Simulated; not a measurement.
Consider the redistribution: `FC(F)[SiH2][SiH3]` + `[CH3][GeH2][C]#CF` → `FC#[C][GeH2][SiH3]` + `C[SiH2]C(F)F`.

Program: an electronic-structure code. Geometries: PBE0-D4/def2-TZVP. ΔE: electronic, gas phase. CBS: MP2 limit from def2 TZ/QZ plus the TZ coupled-cluster correction, frozen cores. DFT in def2-TZVPP. For Ge outer-core shells are correlated without core-valence functions, which leaves a few kJ/mol of doubt a bond. Scalar relativity is left out up to krypton. Each species was taken in one conformer, which may not be the lowest.

```tsv
level	ΔE (kJ/mol)
ωB97X-V	-23.5
SCS-MP2/def2-TZVPP	-23.1
CCSD/def2-TZVPP	-22.0
MP2/CBS(def2)	-26.7
```

(1) What does CCSD(T)/CBS give? (Best estimate.)

Largest T1 diagnostic among the species: 0.013.

Results:

(1) The program gave: -24.3 kJ/mol. The listed levels differ from it by 0.8, 1.2, 2.3, -2.4 kJ/mol.

CCSD(T)/CBS has its own doubt, a few kJ/mol and more with outer-core shells, so smaller differences from it don't rank the levels.

Wall times of runs on species here: PBE0-D4/def2-TZVP vibrational analysis (2 runs), 80 s to 9.3 min each. They ran on 4 threads of Intel Xeon 6975P-C (where recorded). Some shared hosts; development build.
